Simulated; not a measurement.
Reactions of CHBF4O (`FBOC(F)(F)F`).

Isolated molecules relaxed with PBE0-D4/def2-TZVP; ΔE leaves out vibrations. CCSD(T)/CBS is the MP2 limit (def2-TZVPP, def2-QZVPP) plus CCSD(T) − MP2 in def2-TZVPP, frozen cores. This one scheme is used for every species. For As, Ga, Ge outer-core shells are correlated without core-valence functions, which leaves a few kJ/mol of doubt a bond. Scalar relativity is left out up to krypton. Each species was taken in one conformer, which may not be the lowest.

```json
{"reaction": "`FBOC(F)(F)F` + `[AsH3]` → `FB[AsH2]` + `OC(F)(F)F`", "CCSD(T)/CBS(def2) (kJ/mol)": "117"}
{"reaction": "`FBOC(F)(F)F` + `OCS` → `FBOCS` + `OC(F)(F)F`", "CCSD(T)/CBS(def2) (kJ/mol)": "-26"}
{"reaction": "`FBOC(F)(F)F` + `FCS` → `FBSCF` + `OC(F)(F)F`", "CCSD(T)/CBS(def2) (kJ/mol)": "51"}
{"reaction": "`FBOC(F)(F)F` + `FC(F)(F)S` → `FC(F)(F)SC(F)(F)F` + `OBF`", "CCSD(T)/CBS(def2) (kJ/mol)": "26"}
{"reaction": "`FBOC(F)(F)F` + `FC1OC1(F)F` → `FC(F)(F)C1(F)OC1(F)F` + `OBF`", "CCSD(T)/CBS(def2) (kJ/mol)": "?"}
{"reaction": "`FBOC(F)(F)F` + `C[NH][GeH3]` → `C[N]([GeH3])BF` + `OC(F)(F)F`", "CCSD(T)/CBS(def2) (kJ/mol)": "-18"}
{"reaction": "`FBOC(F)(F)F` + `[NH2][GeH2][OH]` → `[NH2][GeH2][O]BF` + `OC(F)(F)F`", "CCSD(T)/CBS(def2) (kJ/mol)": "?"}
{"reaction": "`FBOC(F)(F)F` + `[F][GaH2]` → `F[BH][GaH][F]` + `OC(F)(F)F`", "CCSD(T)/CBS(def2) (kJ/mol)": "153"}
```

**Question.** Fill in the missing values. (Estimate.)

**Answer.** The calculation gave: `FBOC(F)(F)F` + `FC1OC1(F)F` → `FC(F)(F)C1(F)OC1(F)F` + `OBF`: +3.2 kJ/mol; `FBOC(F)(F)F` + `[NH2][GeH2][OH]` → `[NH2][GeH2][O]BF` + `OC(F)(F)F`: -36.2 kJ/mol.

Largest T1 diagnostic: 0.015, for `F[BH][GaH][F]`.

Wall times of runs on species here (4 to 12 atoms): PBE0-D4/def2-TZVPP single point (19 runs), 0.35 to 8.5 s each on 2 to 4 threads, plus one NVIDIA H100 GPU for 2 of the runs; PBE0-D4/def2-TZVP vibrational analysis (19 runs), 4.7 s to 5.4 min each on 2 to 4 threads, plus one NVIDIA H100 GPU for 2 of the runs. They ran on various AMD EPYC, Arm Neoverse and Intel Xeon processors (where recorded). Some hosts and some GPUs were shared, so the times are rough. The program was a development build.
